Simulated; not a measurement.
`CO[SiH](N)[SiH3]` + `OB(O)O` → `OB(O)O[SiH3]` + `CO[SiH2]N`  (cleavage of the Si–Si bond)

Gas-phase electronic energies from the program, PBE0-D4/def2-TZVP geometries. CCSD(T)/CBS is the MP2 limit (def2-TZVPP, def2-QZVPP) plus CCSD(T) − MP2 in def2-TZVPP, frozen cores. This one scheme is used for every species. DFT in def2-TZVPP. B3LYP here is the variant with VWN-RPA as its local correlation; programs differ in this. One conformer a species, not always the lowest.

`CO[SiH](N)[SiH3]`:

```xyz
14

C     0.198   -1.974   -0.606
O    -0.871   -1.314    0.026
Si   -0.919    0.321    0.238
N    -0.990    1.272   -1.181
Si    0.994    1.062    1.385
H     0.020   -3.050   -0.553
H     0.281   -1.687   -1.660
H     1.156   -1.761   -0.113
H    -2.181    0.516    0.989
H    -0.165    1.570   -1.674
H    -1.814    1.327   -1.757
H     0.710    2.336    2.101
H     1.473    0.062    2.379
H     2.108    1.321    0.426
```

`OB(O)O`:

```xyz
7

O     0.078    0.279    1.335
B     0.000    0.000    0.000
O    -1.213   -0.253   -0.575
O     1.135   -0.026   -0.760
H    -0.783    0.267    1.759
H    -1.138   -0.435   -1.514
H     1.921    0.167   -0.244
```

`OB(O)O[SiH3]`:

Cartesian coordinates in Å:
```
O 0.690 1.552 -0.062
B 0.969 0.237 -0.296
O 2.208 -0.123 -0.745
O 0.003 -0.701 -0.076
Si -1.551 -0.526 0.458
H 1.436 2.127 -0.248
H 2.285 -1.071 -0.872
H -1.574 0.075 1.814
H -2.334 0.318 -0.479
H -2.131 -1.889 0.505
```

`CO[SiH2]N`:

Cartesian coordinates in Å:
```
C 1.209 0.815 0.931
O 0.068 0.027 1.164
Si -1.074 -0.245 0.012
N -0.560 -1.070 -1.390
H 1.868 0.356 0.185
H 0.942 1.822 0.586
H 1.761 0.909 1.868
H -1.591 1.062 -0.478
H -2.087 -1.051 0.726
H -0.251 -0.587 -2.215
H -0.287 -2.038 -1.390
```

| level | ΔE (kJ/mol) |
| --- | --- |
| B2PLYP | -102.2 |
| r2SCAN | -89.5 |
| PBE0 | -79.4 |
| B3LYP | -98.7 |
| MP2/def2-TZVPP | -103.7 |
| SCS-MP2/def2-TZVPP | -109.2 |
| HF/def2-QZVPP | -128.4 |
| SCS-MP2/def2-QZVPP | -110.0 |

What does CCSD(T)/CBS give? (Estimate.)

The calculation gave: -96.6 kJ/mol. The listed levels differ from it by -5.6, 7.1, 17.2, -2.1, -7.1, -12.6, -31.8, -13.4 kJ/mol.

Largest T1 diagnostic among the species: 0.012.

In def2-TZVPP, CCSD(T) changes the Hartree–Fock value by +29.6 kJ/mol (the triples alone add +4.1 kJ/mol) and MP2 changes it by +22.2 kJ/mol. The D4 term adds +4.8 kJ/mol with B3LYP and +2.9 kJ/mol with PBE0; it sums over pairs of atoms, weighted by their polarisabilities, and B3LYP, whose exchange is more repulsive, gets the larger term.

CCSD(T)/CBS has its own doubt, a few kJ/mol and more with outer-core shells, so smaller differences from it don't rank the levels.

Wall times of runs on species here (7 to 14 atoms): PBE0-D4/def2-TZVPP single point (4 runs), 1.3 to 3.4 s each on 2 to 4 threads, plus one NVIDIA H100 GPU for one of the runs; CCSD(T)/def2-TZVPP single point (4 runs), 3.5 s to 2.1 min each on 2 to 4 threads, plus one NVIDIA H100 GPU for 3 of the runs; MP2/def2-QZVPP single point (2 runs), 5.5 to 18 s each on 2 to 4 threads, plus one NVIDIA H100 GPU for one of the runs; CCSD(T)/def2-QZVPP single point (2 runs), 11 to 20 s each on one NVIDIA H100 GPU, with 2 threads; PBE0-D4/def2-TZVP relaxation (4 runs), 8.5 to 40 s each on 2 to 4 threads, plus one NVIDIA H100 GPU for 2 of the runs; PBE0-D4/def2-TZVP vibrational analysis, 1.9 min on 4 threads. They ran on AMD EPYC 7R13 or Arm Neoverse V1. The hosts and some GPUs were shared, so the times are rough. The program was a development build.
